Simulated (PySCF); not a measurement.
Screening by computed properties: pick the candidate that meets the target.

All species are isolated and taken at one optimised geometry, non-relativistic unless stated; the electronic structure was computed with PySCF and density fitting.

Dipoles, sizes and rotational constants follow the conformer. The torsions of the flexible species, by atom-mapped SMILES:
- `[CH3:1][CH2:2][C@@H:3]1[CH2:4][CH2:5][P@@H:6]1=[O:7]`: C1–C2–C3–C4 177°
- `[CH2:1]=[CH:2][P@:3]([CH3:4])(=[O:5])[CH2:6][CH3:7]`: C1–C2–P3–C4 126°, C2–P3–C6–C7 180°
- `[CH3:1][C:2]1([C:3](=[O:4])[F:5])[CH2:6][CH2:7]1`: C1–C2–C3–O4 0°
- `[CH3:1][CH2:2][C@H:3]1[CH2:4][P@H:5](=[O:6])[CH2:7]1`: C1–C2–C3–C4 177°
- `[NH2:1][CH2:2][c:3]1[cH:4][cH:5][cH:6][c:7]([F:8])[cH:9]1`: N1–C2–C3–C4 -88°, H–N1–C2–C3 -59°, H–N1–C2–C3 59°
- `[OH:1][Si@@H:2]([SH:3])[S:4][SiH:5]1[CH2:6][CH2:7]1`: O1–Si2–S4–Si5 -62°, Si2–S4–Si5–C6 10°, H–O1–Si2–S3 -170°, H–S3–Si2–O1 -24°
- `[O:1]=[C:2]([Cl:3])/[CH:4]=[C:5](/[Cl:6])[C:7]([F:8])([F:9])[F:10]`: O1–C2–C4–C5 0°, C4–C5–C7–F8 180°

The conformers of `C[C@@]1(F)CC[C@H](F)O1` aren't listed.

Question: Wanted: lowest triplet excitation (Tamm–Dancoff) below 4.7 eV (TDA CAM-B3LYP/def2-SVPD) and dipole moment below 2.5 D (CAM-B3LYP/def2-SVPD), at GFN2-xTB geometries. Which candidate meets both?
A. `C1[C@H](C[P@@H]1=O)CC`
B. `CC1(C(=O)F)CC1`
C. `C(F)(/C(Cl)=C\C(=O)Cl)(F)F`
D. `CC[C@@H]1CC[P@@H]1=O`
E. `C=C[P@](C)(=O)CC`
F. `O[Si@@H](S)S[SiH]1CC1`
G. `NCc1cccc(F)c1`

Answer: G. Computed values:
```csv
species,lowest triplet excitation (Tamm–Dancoff),dipole moment
C(F)(/C(Cl)=C\C(=O)Cl)(F)F,3.19 eV,3.13 D
NCc1cccc(F)c1,4.12 eV,1.50 D
C=C[P@](C)(=O)CC,4.42 eV,4.02 D
O[Si@@H](S)S[SiH]1CC1,4.99 eV,1.85 D
CC1(C(=O)F)CC1,5.51 eV,3.62 D
CC[C@@H]1CC[P@@H]1=O,6.68 eV,4.17 D
C1[C@H](C[P@@H]1=O)CC,6.85 eV,4.72 D
```

Question: Wanted: static isotropic polarisability between 70 au and 87 au (CAM-B3LYP/def2-SVPD) and lowest singlet excitation below 5 eV (TDDFT CAM-B3LYP/def2-SVPD), at GFN2-xTB geometries. Which candidate meets both?
A. `C[C@@]1(F)CC[C@H](F)O1`
B. `CC[C@@H]1CC[P@@H]1=O`
C. `C=C[P@](C)(=O)CC`
D. `O[Si@@H](S)S[SiH]1CC1`
E. `O=C(Cl)/C=C(/Cl)C(F)(F)F`
F. `CC1(C(=O)F)CC1`
G. `NCc1cccc(F)c1`

Answer: E. Computed values:
```
                 species  static isotropic polarisability  lowest singlet excitation
          CC1(C(=O)F)CC1                          60.3 au                    6.08 eV
  C[C@@]1(F)CC[C@H](F)O1                          62.2 au                    9.01 eV
    CC[C@@H]1CC[P@@H]1=O                          81.6 au                    7.10 eV
O=C(Cl)/C=C(/Cl)C(F)(F)F                          84.7 au                    4.19 eV
        C=C[P@](C)(=O)CC                          86.4 au                    6.28 eV
           NCc1cccc(F)c1                          88.2 au                    5.40 eV
   O[Si@@H](S)S[SiH]1CC1                         117.4 au                    5.64 eV
```

Question: Wanted: electronic spatial extent ⟨r²⟩ about the centre of nuclear charge between 1100 bohr² and 1500 bohr² (CAM-B3LYP/def2-SVPD) and HOMO energy above -9 eV (CAM-B3LYP/def2-SVPD), at GFN2-xTB geometries. Which candidate meets both?
A. `O[Si@@H](S)S[SiH]1CC1`
B. `O=C(Cl)/C=C(/Cl)C(F)(F)F`
C. `NCc1cccc(F)c1`
D. `CC[C@@H]1CC[P@@H]1=O`
E. `C=C[P@](C)(=O)CC`
F. `CC1(C(=O)F)CC1`

Answer: C. Computed values:
| species | electronic spatial extent ⟨r²⟩ about the centre of nuclear charge | HOMO energy |
| --- | --- | --- |
| CC1(C(=O)F)CC1 | 699 bohr² | -10.17 eV |
| CC[C@@H]1CC[P@@H]1=O | 948 bohr² | -9.06 eV |
| C=C[P@](C)(=O)CC | 1017 bohr² | -8.95 eV |
| NCc1cccc(F)c1 | 1280 bohr² | -8.26 eV |
| O[Si@@H](S)S[SiH]1CC1 | 1625 bohr² | -7.93 eV |
| O=C(Cl)/C=C(/Cl)C(F)(F)F | 2043 bohr² | -10.27 eV |

Question: Wanted: HOMO–LUMO gap above 10.5 eV (CAM-B3LYP/def2-SVPD) and smallest rotational constant above 0.7 GHz (GFN2-xTB), at GFN2-xTB geometries. Which candidate meets both?
A. `CC1(C(=O)F)CC1`
B. `CC[C@@H]1CC[P@@H]1=O`
C. `NCc1cccc(F)c1`
D. `O=C(Cl)/C=C(/Cl)C(F)(F)F`

Answer: A. Computed values:
| species | HOMO–LUMO gap | smallest rotational constant |
| --- | --- | --- |
| O=C(Cl)/C=C(/Cl)C(F)(F)F | 8.05 eV | 0.486 GHz |
| NCc1cccc(F)c1 | 8.71 eV | 0.886 GHz |
| CC[C@@H]1CC[P@@H]1=O | 10.26 eV | 1.391 GHz |
| CC1(C(=O)F)CC1 | 10.82 eV | 1.816 GHz |

Cost: 8 timed runs behind this (TDDFT CAM-B3LYP/def2-SVPD; inputs of 11 to 18 atoms) took 33 s to 2.8 min of wall time each (median 64 s), on one thread of Arm Neoverse V1 (where recorded). Some hosts were shared, so the times are rough.
